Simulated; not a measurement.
The cluster B2C4⁻. Charge -1, multiplicity 2. Geometry r2SCAN-D4/def2-SVP, that of the neutral singlet; atoms count from 1.

```xyz
6

B    -0.502   -0.322    0.410
B     2.433    1.537   -2.009
C     1.376    1.037   -0.983
C    -2.360   -1.652    1.800
C    -1.462   -1.007    1.130
C     0.515    0.407   -0.349
```

The charge -1 doublet is spin-contaminated (final ⟨S²⟩ up to 0.86, 0.75 for a pure state). The structure comes from a short search, and lower isomers may exist.

Q: Estimate the Mulliken populations from the PBE0/def2-TZVPD orbitals of the program.

A: 
| atom | charge (e) | spin (α − β) |
| --- | --- | --- |
| B1 | -0.64 | 0.28 |
| B2 | -0.67 | 0.41 |
| C3 | 0.51 | 0.28 |
| C4 | -0.77 | 0.20 |
| C5 | 0.68 | -0.06 |
| C6 | -0.10 | -0.12 |
Mulliken values and Mayer orders depend strongly on the basis. With diffuse functions, as here, like atoms can get unlike values, and bond orders can come out too low or too high.

Q: Where does the spin sit?

A: Summed by element: B 0.69, C 0.31, of 1 unpaired in all. Largest on single atoms: B2 0.41, B1 0.28, C3 0.28.

Q: And the Mayer bond orders between bonded heavy atoms (over 0.3)?

A: B1–C5 1.63 (1.38 Å); B1–C6 1.54 (1.46 Å); B2–C3 0.53 (1.56 Å); C3–C6 2.10 (1.24 Å); C4–C5 0.64 (1.29 Å). Values over 0.3 also appear between atoms too far apart for a bond (B1–C4 0.32 at 2.67 Å); they arise where an orbital or an unpaired electron spreads over both atoms.
